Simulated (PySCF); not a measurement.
**Finite-field polarisability of Zn⁺ (zinc, charge +1)**

[Ar] 3d10 4s1, 2S determinant. All numbers are calculated (PySCF 2.14, scalar relativity through the core potential, in aug-cc-pwCVDZ-PP with ECP10MDF (6s6p5d3f, 70 functions)). Frozen: 3s2 3p6. Energy changes in a uniform field (μhartree):

```json
{"axis": "x", "F (au)": "0.0029", "HF": "-98.959", "MP2": "-78.702", "CCSD": "-83.787", "CCSD(T)": "-82.720"}
{"axis": "x", "F (au)": "0.0058", "HF": "-395.766", "MP2": "-314.871", "CCSD": "-335.149", "CCSD(T)": "-330.889"}
```

Question: Derive α along x at CCSD(T) from the two fields.

Answer: With ΔE = −αF²/2 − γF⁴/24, α = −(16 ΔE(F) − ΔE(2F))/(6F²) = 19.67 bohr³.

Question: And the mean polarisability at each level?

Answer: HF 23.53, MP2 18.71, CCSD 19.93, CCSD(T) 19.67 bohr³.

A double-zeta set is small for polarisabilities.
